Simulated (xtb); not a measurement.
xtb input (GFN2-xTB):

```bash
xtb mol.xyz --gfn 2 --sp --chrg 0 --uhf 0
```
mol.xyz:
```
3

F     -1.21299123    -0.50470806     0.01613613
S     -0.00574452     0.55322190     0.00745691
F      1.22320370    -0.47879753    -0.02939285
```

End of the output:

```
         :::::::::::::::::::::::::::::::::::::::::::::::::::::
         ::                     SUMMARY                     ::
         :::::::::::::::::::::::::::::::::::::::::::::::::::::
         :: total energy             -12.685897055297 Eh    ::
         :: gradient norm              0.027537814035 Eh/a0 ::
         :: HOMO-LUMO gap              2.658406439930 eV    ::
         ::.................................................::
         :: SCC energy               -12.693962794586 Eh    ::
         :: -> isotropic ES            0.016153831553 Eh    ::
         :: -> anisotropic ES         -0.000071164161 Eh    ::
         :: -> anisotropic XC          0.002032257789 Eh    ::
         :: -> dispersion             -0.000872327200 Eh    ::
         :: repulsion energy           0.008065739289 Eh    ::
         :: add. restraining           0.000000000000 Eh    ::
         :: total charge               0.000000000000 e     ::
         :::::::::::::::::::::::::::::::::::::::::::::::::::::

           -------------------------------------------------
          |                Property Printout                |
           -------------------------------------------------

    * Orbital Energies and Occupations

         #    Occupation            Energy/Eh            Energy/eV
      -------------------------------------------------------------
         1        2.0000           -0.8549185             -23.2635
         2        2.0000           -0.8430835             -22.9415
         3        2.0000           -0.7316861             -19.9102
         4        2.0000           -0.5846673             -15.9096
         5        2.0000           -0.5714603             -15.5502
         6        2.0000           -0.5564910             -15.1429
         7        2.0000           -0.5369313             -14.6106
         8        2.0000           -0.5302095             -14.4277
         9        2.0000           -0.5295567             -14.4100
        10        2.0000           -0.3829795             -10.4214 (HOMO)
        11                         -0.2852848              -7.7630 (LUMO)
        12                         -0.2274730              -6.1899
        13                          0.0019576               0.0533
        14                          0.0078785               0.2144
        15                          0.0238471               0.6489
Note: The following floating-point exceptions are signalling: IEEE_DENORMAL
normal termination of xtb
        16                          0.2386053               6.4928
        17                          0.6275145              17.0755
      -------------------------------------------------------------
                  HL-Gap            0.0976946 Eh            2.6584 eV
             Fermi-level           -0.3341321 Eh           -9.0922 eV

     #   Z          covCN         q      C6AA      α(0)
     1   9 F        0.788    -0.205    11.290     3.969
     2  16 S        1.575     0.411   125.247    18.846
     3   9 F        0.788    -0.205    11.290     3.969

 Mol. C6AA /au·bohr⁶  :        312.223287
 Mol. C8AA /au·bohr⁸  :      11014.817125
 Mol. α(0) /au        :         26.784031

Wiberg/Mayer (AO) data.
largest (>0.10) Wiberg bond orders for each atom

 ---------------------------------------------------------------------------
     #   Z sym  total        # sym  WBO       # sym  WBO       # sym  WBO
 ---------------------------------------------------------------------------
     1   9 F    1.184 --     2 S    1.139
     2  16 S    2.277 --     3 F    1.139     1 F    1.139
     3   9 F    1.184 --     2 S    1.139
 ---------------------------------------------------------------------------

Topologies differ in total number of bonds
Writing topology from bond orders to xtbtopo.mol

molecular dipole:
                 x           y           z       tot (Debye)
 q only:       -0.008       0.811       0.011
   full:       -0.006       0.591       0.008       1.503
molecular quadrupole (traceless):
                xx          xy          yy          xz          yz          zz
 q only:       -2.222      -0.036       1.182       0.061       0.003       1.040
  q+dip:       -2.858      -0.036       0.481       0.098      -0.025       2.377
   full:       -2.076      -0.032       0.928       0.060      -0.002       1.147

           -------------------------------------------------
          | TOTAL ENERGY              -12.685897055297 Eh   |
          | GRADIENT NORM               0.027537814035 Eh/α |
          | HOMO-LUMO GAP               2.658406439930 eV   |
           -------------------------------------------------

------------------------------------------------------------------------
------------------------------------------------------------------------
 total:
 SCF:
```
